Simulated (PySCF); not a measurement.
def2 core potentials replace the inner electrons of Sn, Te.

Z-matrix (Å, degrees):
```
Sn
C 1 2.1700
C 2 1.4071 1 121.07
H 3 1.1023 2 120.56 1 -0.17
C 3 1.4047 4 119.31 2 -179.96
H 5 1.1008 3 119.81 4 -0.12
C 5 1.4039 6 120.15 3 -180.00
H 7 1.1006 5 120.01 6 -0.05
C 7 1.4043 8 120.01 5 -179.96
H 9 1.1008 7 120.06 8 0.06
C 9 1.4047 10 119.81 7 179.98
H 11 1.1025 9 119.34 10 -0.01
Te 1 2.7658 2 106.06 3 8.70
Te 1 2.7752 2 103.58 3 130.25
Sn 14 2.7752 1 98.71 2 177.66
C 15 2.1700 14 103.57 1 177.65
C 16 1.4071 15 121.06 14 130.48
H 17 1.1023 16 120.56 15 -0.17
C 17 1.4047 18 119.31 16 -179.96
H 19 1.1008 17 119.81 18 -0.12
C 19 1.4039 20 120.15 17 -179.99
H 21 1.1006 19 120.01 20 -0.06
C 21 1.4043 22 120.01 19 -179.96
H 23 1.1008 21 120.06 22 0.07
C 23 1.4047 24 119.81 21 179.98
H 25 1.1025 23 119.33 24 -0.01
Te 15 2.7659 16 106.06 17 8.94
Sn 27 2.7827 15 98.41 16 -179.97
C 28 2.1701 27 102.36 15 179.68
C 29 1.4077 28 120.45 27 98.25
H 30 1.1024 29 120.57 28 0.58
C 30 1.4047 31 119.33 29 179.97
H 32 1.1008 30 119.81 31 0.11
C 32 1.4040 33 120.13 30 -179.99
H 34 1.1007 32 120.01 33 0.17
C 34 1.4042 35 120.01 32 179.92
H 36 1.1008 34 120.08 35 -0.18
C 36 1.4047 37 119.80 34 -179.97
H 38 1.1025 36 119.30 37 -0.02
Te 28 2.7670 29 105.40 30 -21.96
Te 28 2.7768 29 103.79 30 -143.24
Sn 41 2.7768 28 98.19 29 -178.04
C 42 2.1701 41 103.79 28 -178.01
C 43 1.4077 42 120.45 41 -143.19
H 44 1.1024 43 120.57 42 0.61
C 44 1.4047 45 119.33 43 179.96
H 46 1.1008 44 119.81 45 0.11
C 46 1.4040 47 120.12 44 -179.99
H 48 1.1007 46 120.01 47 0.16
C 48 1.4042 49 120.01 46 179.91
H 50 1.1008 48 120.08 49 -0.18
C 50 1.4047 51 119.80 48 -179.97
H 52 1.1025 50 119.30 51 -0.02
Te 42 2.7669 43 105.42 44 -21.91
```
Charge 0, multiplicity 1.

Q: What HOMO, dipole moment and HOMO–LUMO gap does PySCF with PBE-D3(BJ)/def2-SVP give?

A: 
* **HOMO**: -5.10 eV
* **dipole moment**: 0.06 D
* **HOMO–LUMO gap**: 2.03 eV
